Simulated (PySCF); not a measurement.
**Substituent effects on chemical shifts**

Parent skeleton `[CH2:1]=[CH:2][O:3][SiH:4]([OH:5])[SiH3:6]`; one hydrogen on atom 4 is replaced by X. Hydrogens on one atom are averaged.

[PySCF 2.14: GFN2-xTB geometry; PBE0/pcSseg-1 with gauge-including orbitals; no solvent model; fast rotation and ring inversion assumed for equivalent nuclei; non-relativistic Hamiltonian; one conformer]

Chemical shifts δ = σref − σ; 13C and 29Si and 1H against TMS; H2O for 17O, all at this level.

Known members:
```json
{"X": "C2H5", "C1": "95.1", "C2": "155.5", "O3": "143.4", "Si4": "2.4", "O5": "45.1", "Si6": "-125.2", "H(C1)": "4.11", "H(C2)": "6.66", "H(Si6)": "3.41"}
{"X": "CH2CN", "C1": "99.2", "C2": "155.2", "O3": "160.2", "Si4": "-18.2", "O5": "65.8", "Si6": "-125.6", "H(C1)": "4.73", "H(C2)": "6.63", "H(Si6)": "3.43"}
```

Four more derivatives gave (δ, ppm):
| compound | C1 | C2 | O3 | Si4 | O5 | Si6 | H(C1) | H(C2) | H(Si6) |
| --- | --- | --- | --- | --- | --- | --- | --- | --- | --- |
| 1 | 97.4 | 155.5 | 161.5 | -5.7 | 68.3 | -122.6 | 4.51 | 6.63 | 3.50 |
| 2 | 100.3 | 151.8 | 152.8 | -15.8 | 66.2 | -129.0 | 4.72 | 6.92 | 3.33 |
| 3 | 99.5 | 154.7 | 145.1 | -44.4 | 47.5 | -126.4 | 4.60 | 6.78 | 3.42 |
| 4 | 101.5 | 149.9 | 163.5 | -33.7 | 68.8 | -126.6 | 4.77 | 6.70 | 3.51 |

Task: Their substituents are CH2SiH3, CHO, OCOCH3, isopropenyl. Which is which?

Result: 1: X = CH2SiH3 (C=CO[Si@](O)([SiH3])C[SiH3]); 2: X = isopropenyl (C=CO[Si@](O)([SiH3])C(=C)C); 3: X = CHO (C=CO[Si@@](O)([SiH3])C=O); 4: X = OCOCH3 (C=CO[Si@@](O)([SiH3])OC(C)=O).

Experimental scales use liquid or dissolved standards, which lie at an offset from isolated H2O (liquid H2O: subtract about 36 ppm).

Timing: 6 timed runs behind this (PBE0/pcSseg-1 NMR shielding; inputs of 16 to 21 atoms) took 28 to 92 s of wall time each (median 74 s), on one thread of Arm Neoverse N1 or Arm Neoverse V1. The hosts were shared with other jobs, which can slow a run.
